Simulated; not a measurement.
Reaction R1 → P1, each structure at its B3LYP-D3(BJ)/def2-TZVP stationary point, reached from a drawn start; harmonic modes at that level show minima.
R1, H8O2SiSn (SMILES O.[SiH3][O][SnH3]) (charge 0, multiplicity 1):
```xyz
12

Si    -1.893     0.676     0.079
O     -0.402     0.011    -0.047
Sn     1.411     0.584     0.588
H     -1.945     2.017    -0.558
H     -2.860    -0.218    -0.598
H     -2.294     0.833     1.501
H      1.993    -0.691     1.552
H      2.320     0.952    -0.798
H      1.067     1.979     1.527
O      1.166    -1.890    -1.274
H      0.315    -1.472    -1.062
H      1.120    -2.780    -0.911
```
P1, H8O2SiSn (SMILES O[SiH3].[OH][SnH3]) (charge 0, multiplicity 1):
```xyz
12

Si    -1.67104     1.25433     0.30392
O     -0.35290     0.64759     1.11901
H     -2.27507     0.09413    -0.37378
H     -1.25629     2.27753    -0.68339
H     -2.63268     1.86817     1.24959
H      0.16306     1.24440     1.66740
O      0.70069    -2.07182     0.56313
Sn     1.59931    -1.14099    -0.93444
H      0.20592    -1.41934     1.07493
H      2.40761    -2.39812    -1.75862
H      2.69247     0.02380    -0.30721
H      0.41911    -0.37977    -1.92046
```

P less R. No zero-point or thermal terms; no spin–orbit coupling. One arrangement of each flexible species, with no search for the lowest. No counterpoise correction.

Correlated levels freeze the cores. In cc and def2 sets filled d and f shells under p-block atoms count as core.

Run with an electronic-structure code (Gaussian orbitals). Each number belongs to the level named beside it. Elements past Kr take the def2 small-core potentials, without spin–orbit coupling.

Total energies in hartree:

| structure | PBE/def2-TZVPPD | PBE0/def2-TZVPPD | CCSD(T)/def2-TZVPPD |
|---|---|---|---|
| R1 | -658.832951 | -658.878445 | -657.618135 |
| P1 | -658.824046 | -658.868605 | -657.606677 |

Problem. Work out the reaction energy at each level in kJ/mol (1 hartree = 2625.49964 kJ/mol), and say how far PBE/def2-TZVPPD lies from CCSD(T)/def2-TZVPPD.

Solution. 
- PBE/def2-TZVPPD: (-658.824046) − (-658.832951) = 0.008905 hartree = 23.4 kJ/mol
- PBE0/def2-TZVPPD: (-658.868605) − (-658.878445) = 0.009840 hartree = 25.8 kJ/mol
- CCSD(T)/def2-TZVPPD: (-657.606677) − (-657.618135) = 0.011458 hartree = 30.1 kJ/mol
PBE/def2-TZVPPD less CCSD(T)/def2-TZVPPD: -6.7 kJ/mol. CCSD(T)/def2-TZVPPD is the level counted from, the highest shown, and no exact or measured value.

The program is an electronic-structure code.
